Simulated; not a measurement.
Values are calculated unless marked as measured or tabulated.
P1.25+, 13.75 electrons, occupied as [Ne] 3s2 3p(up 1.5, down 0.25) (fractional occupations, a model configuration).

Code: a radial shooting solver on a logarithmic mesh with Libxc functionals. Model: non-relativistic Kohn-Sham, BLYP, spin-polarised, spherical densities, point nucleus.

Energy parts (hartree):
part                      energy
total                 -340.74175
kinetic                340.31567
electron-nucleus      -804.60683
Hartree                146.32019
exchange-correlation   -22.77078

Orbitals (lengths in bohr, moments of r in powers of bohr):
| orbital | occ. | eigenvalue (hartree) | <r> |
|---|---|---|---|
| 1s up | 1 | -76.92010 | 0.1040 |
| 1s down | 1 | -76.91405 | 0.1040 |
| 2s up | 1 | -6.85444 | 0.5220 |
| 2s down | 1 | -6.84852 | 0.5219 |
| 2p up | 3 | -5.08004 | 0.4856 |
| 2p down | 3 | -5.07186 | 0.4855 |
| 3s up | 1 | -0.96172 | 1.798 |
| 3s down | 1 | -0.91306 | 1.807 |
| 3p up | 1.5 | -0.62480 | 2.079 |
| 3p down | 0.25 | -0.57941 | 2.119 |

The highest occupied level is 3p down at -15.766 eV. Virial ratio -V/T = 2.00125. Spin moment in Bohr magnetons: 1.25. Summed over all electrons, <r^2> = 18.87 bohr^2, which gives a Langevin (diamagnetic) susceptibility term of -14.9 x 10^-6 cm^3/mol. The spin density at the nucleus is -0.08790 e/bohr^3 (1s -0.09908, 2s 0.05643, 3s -0.04525), a Fermi contact field of -4.61 T. The density falls to 0.001 e/bohr^3 at r = 3.74 bohr.

The run behind this took 0.07 s (wall time) on one thread (processor not recorded).
